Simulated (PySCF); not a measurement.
Geometries of 3 isomers of C3H8BNO, from PySCF 2.14.0, PBE0-D3(BJ)/def2-SVP geometry optimisation, gas phase. One conformer each, no zero-point energy, no frequencies.

Question: Which isomer lies lowest at this level?
A.
```xyz
14
angstrom
C      1.821    1.309    0.441
C      0.658    0.676    0.233
C      0.510   -0.828    0.126
N     -0.747   -0.985   -0.630
B     -1.629    0.288   -0.069
O     -0.530    1.254    0.084
H      2.751    0.744    0.514
H      1.847    2.393    0.552
H      1.364   -1.329   -0.351
H      0.348   -1.266    1.123
H     -1.205   -1.881   -0.473
H     -0.587   -0.881   -1.634
H     -2.446    0.610   -0.915
H     -2.108   -0.110    0.990
```
B.
```xyz
14
angstrom
N      2.158   -0.288   -0.228
B      1.601    0.908    0.246
O      0.262    1.191    0.164
C     -0.611    0.302   -0.442
C     -2.001    0.243    0.086
C     -1.065   -0.917    0.308
H      1.610   -1.044   -0.615
H      3.145   -0.484   -0.152
H      2.306    1.752    0.750
H     -0.473    0.210   -1.528
H     -2.829    0.132   -0.618
H     -2.208    0.885    0.946
H     -0.665   -1.049    1.316
H     -1.234   -1.847   -0.243
```
C.
```xyz
14
angstrom
C     -1.125   -0.678   -0.201
O     -0.005    0.192   -0.337
C     -0.224    1.505    0.184
B      1.405   -0.497    0.054
C      2.503    0.508   -0.444
N      3.291    1.280   -0.803
H     -0.882   -1.598   -0.745
H     -2.003   -0.190   -0.645
H     -1.302   -0.905    0.862
H      0.672    2.092   -0.046
H     -0.378    1.455    1.273
H     -1.103    1.935   -0.316
H      1.404   -1.547   -0.555
H      1.385   -0.618    1.269
```

Answer: B. That is `NBOC1CC1`, 19.5 kcal/mol below the next.

```tsv
SMILES	atoms numbered as above	E (Eh)	relative (kcal/mol)	relative (kJ/mol)	dipole (D)
NBOC1CC1	[NH2:1][BH:2][O:3][CH:4]1[CH2:5][CH2:6]1	-273.49782	0.0	0.0	2.68
C=C1C[NH2+][BH2-]O1	[CH2:1]=[C:2]1[CH2:3][NH2+:4][BH2-:5][O:6]1	-273.46674	19.5	81.6	5.81
C[O+](C)[BH2-]C#N	[CH3:1][O+:2]([CH3:3])[BH2-:4][C:5]#[N:6]	-273.40437	58.6	245.3	7.37
```

As drawn, the lowest has a three-membered ring, an N–H bond and a B–N bond, which the highest lacks.

Cost: 3 timed runs behind this (PBE0-D3(BJ)/def2-SVP geometry optimisation; inputs of 14 atoms) took 31 to 87 s of wall time each, on one thread of Arm Neoverse N1 or Arm Neoverse V1. The hosts were shared, so the times are rough.
